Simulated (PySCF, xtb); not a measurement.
In(H)2(Me)(OH2) (CH7InO), SMILES O.[CH3][InH2] (of its parts, which are bonded in the computed structure), neutral, multiplicity 1.

Harmonic wavenumbers (cm⁻¹) from GFN2-xTB (xtb) at its own minimum, in rising order: 39, 56, 74, 198, 206, 300, 337, 409, 465, 500, 646, 664, 678, 1226, 1437, 1444, 1448, 1472, 1510, 2966, 2969, 2973, 3541, 3555.

### Question
What does PBE-D3(BJ)/def2-SVP in PySCF give at its own minimum? (An estimate is asked for; the answer gives what the named calculation found.)

### Answer
26, 90, 109, 222, 231, 330, 372, 476, 536, 540, 593, 683, 706, 1131, 1384, 1384, 1578, 1653, 1660, 2980, 3083, 3096, 3675, 3771. Paired by order, the mean absolute difference is 73 cm⁻¹ and the zero-point energies are 41.6 and 43.3 kcal/mol.
